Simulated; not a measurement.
Effect of the nuclear size on the nobelium ion No3+, [Rn] 5f13. Calculated with a radial shooting solver on a logarithmic mesh with Libxc functionals: Dirac Kohn-Sham, PBE, spin-unpolarised, spherical densities, finite nucleus; open shells are shared between the two j in proportion to 2j + 1; Fermi nuclear charge, rms radius 5.9 fm. The rms radius is varied about that value; shifts are against it.

| rms radius (fm) | total energy shift (eV) | density at nucleus (e/bohr^3) | 1s1/2 shift (meV) | 2s1/2 shift (meV) | 5p1/2 shift (meV) | 6s1/2 shift (meV) | 6p1/2 shift (meV) | 5f7/2 shift (meV) | 7s1/2 (empty) shift (meV) |
|---|---|---|---|---|---|---|---|---|---|
| 5.0495 | -263 | 1.623e+07 | -98100 | -18500 | -37.8 | -70.5 | -6.01 | 5.25 | -11.1 |
| 5.4152 | -151 | 1.542e+07 | -56400 | -10600 | -21.8 | -40.5 | -3.46 | 3.02 | -6.37 |
| 5.8989 | 0 | 1.449e+07 | 0.000 | 0.000 | 0.000 | 0.000 | 0.000 | 0.000 | 0.000 |
| 6.2056 | 97.6 | 1.397e+07 | 36500 | 6880 | 14.1 | 26.1 | 2.24 | -1.95 | 4.11 |
| 6.8899 | 320 | 1.294e+07 | 120000 | 22500 | 46.5 | 85.7 | 7.38 | -6.40 | 13.5 |

Slopes of the eigenvalues against <r^2> in GHz/fm^2, as finite differences over the two radii next to the reference (eigenvalue slopes, not the field-shift constants of lines): 1s1/2 2440000, 2s1/2 461000, 5p1/2 945, 6s1/2 1750, 6p1/2 150, 5f7/2 -131, 7s1/2 (empty) 276.

Time and hardware: 5 timed runs behind this needed 0.28 s of wall time each, on one thread (processor not recorded).
